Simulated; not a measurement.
Values are calculated unless marked as measured or tabulated.
I+, configuration [Kr] 4d10 5s2 5p4. Code: a radial shooting solver on a logarithmic mesh with Libxc functionals. Model: Dirac Kohn-Sham, PBE, spin-unpolarised, spherical densities, finite nucleus; open shells fill j = l - 1/2 first; Fermi nuclear charge, rms radius 4.75 fm.

Normalised radial functions P(r) = r R(r) (large component), r in bohr:

r	5s1/2
0.001749	0.0386
0.002782	0.0557
0.004425	0.0775
0.007094	0.1014
0.01128	0.1173
0.01794	0.1061
0.02854	0.0406
0.04539	-0.0848
0.07218	-0.1892
0.1148	-0.0928
0.1826	0.2067
0.2904	0.2072
0.4618	-0.3004
0.7345	-0.2883
1.168	0.5212
1.858	0.8216
2.955	0.3859
4.699	0.0586
7.474	0.0019
11.89	0.0000

5s1/2: eigenvalue -26.104 eV, 4 radial nodes at r = 0.0338, 0.134, 0.358, 0.882 bohr, <r> = 1.92 bohr, 90 % of the charge inside 2.80 bohr.

Run time: the run behind this took 0.13 s on one thread of Arm Neoverse V2. The host was shared, so the time is rough.
